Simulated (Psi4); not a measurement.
F3In, singlet, geometry from GFN2-xTB (such geometries of metal compounds can be far from the true shape) (core potentials on In).

Here is a job for Psi4.
```
memory 2 GB

molecule {
0 1
In    0.00000000    0.00000000    0.00000000
F    -1.67769182   -1.02031088    0.03026648
F     0.01519865    1.84496979   -0.67264826
F     1.66249317   -0.82465891    0.64238177
}

set {
  basis def2-svpd
  scf_type pk
  puream true
  d_convergence 1e-8
  dft_radial_points 99
  dft_spherical_points 590
}

energy('wb97x-v')
print_variables()
```

Q: What number of basis functions does WB97X-V/def2-SVPD (Psi4) give?

A: 101

Q: What is the computed nuclear repulsion energy (WB97X-V/def2-SVPD)?

A: 190.5900 Eh

Q: Give the total energy at the level WB97X-V/def2-SVPD.

A: -489.3975 Eh

Q: What is the computed dipole moment (WB97X-V/def2-SVPD)?

A: 0.00 D
